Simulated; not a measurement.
Kinetic energies: the exact non-interacting value of the Kohn-Sham orbitals and orbital-free approximations, in hartree. Species: Sc18+ [He] 2s1; Cd [Kr] 4d10 5s2; Zn [Ar] 3d10 4s2. Method: non-relativistic Kohn-Sham, exchange-only PBE, spin-polarised, spherical densities, point nucleus; computed with a radial shooting solver on a logarithmic mesh with Libxc functionals. Every spin shell is full or empty, so the densities are truly spherical. Functionals are evaluated on that one density, not self-consistently.

functional        Sc18+       Cd       Zn
exact           474.798  5464.52  1777.78
Thomas-Fermi     427.57   5172.1   1664.8
von Weizsacker   440.30   2301.3   877.36
TF + vW          867.86   7473.4   2542.1
TF + vW/9        476.49   5427.8   1762.3
TF + vW/5        515.63   5632.4   1840.2
LC94             475.58   5468.7   1775.8
APBEK            475.34   5471.8   1777.4
revAPBEK         479.18   5481.7   1781.7
Perdew 92        476.58   5428.3   1762.5
Thakkar          476.42   5434.5   1767.9
Pearson          455.46   5414.1   1754.8
LKT              734.10   6529.6   2192.6
PG1              699.98   6301.8   2106.2
DePristo-Kress   474.02   5460.2   1774.3
Ernzerhof        489.84   5443.3   1769.1

Timing: 3 timed runs behind this took 0.11 to 0.32 s of wall time each, on one thread (processor not recorded).
